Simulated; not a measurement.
Someone proposes this structure and relaxes it. H8O3Si3 (intended: SMILES O[SiH](O)[Si@H](O)[SiH3]), every atom displaced at random, sigma 0.10 A.

```xyz
14

O     -1.3273    -1.4429     1.3418
Si    -1.3933    -0.4960    -0.2532
O     -2.8908     0.2499    -0.3397
Si     0.2422     0.8526     0.0254
O      0.2843     1.5485    -1.6371
Si     2.2020    -0.4554     0.2022
H     -0.6804    -1.9881     1.4307
H     -1.2319    -1.5532    -1.0836
H     -2.8646     0.8891     0.5248
H      0.1527     1.8106     0.9662
H     -0.2023     2.2311    -1.8159
H      2.1295    -1.0166     1.3846
H      2.3349    -1.2706    -0.8566
H      3.2451     0.6412     0.1104
```
Charge 0, spin multiplicity 1.

Method: B3LYP (VWN5)/def2-TZVP, restricted.

After 31 energy evaluations the energy has fallen by 77.2 kcal/mol and the intended bonds are there. The end point (C1): minimum.

Final geometry:
```xyz
14

O     -1.5686    -1.4813     1.2800
Si    -1.5325    -0.6070    -0.1257
O     -2.9453     0.2417    -0.2134
Si     0.3499     0.8382    -0.1513
O      0.4765     1.6735    -1.5892
Si     2.3878    -0.3015     0.1451
H     -0.7528    -1.8333     1.6447
H     -1.5743    -1.4848    -1.3193
H     -3.2019     0.7654     0.5512
H      0.1909     1.7825     0.9982
H     -0.3057     2.1234    -1.9208
H      2.2916    -1.0918     1.4035
H      2.6435    -1.2487    -0.9681
H      3.5410     0.6238     0.2650
```

Bonds are judged by distance (1.2 times the sum of covalent radii, 1.32 for bridging hydrogen, 1.5 where pieces are held stiffly; atoms across a flat four-ring of two O, N, S or halogen bridges, and doubly bridged s-block atoms, are not joined).
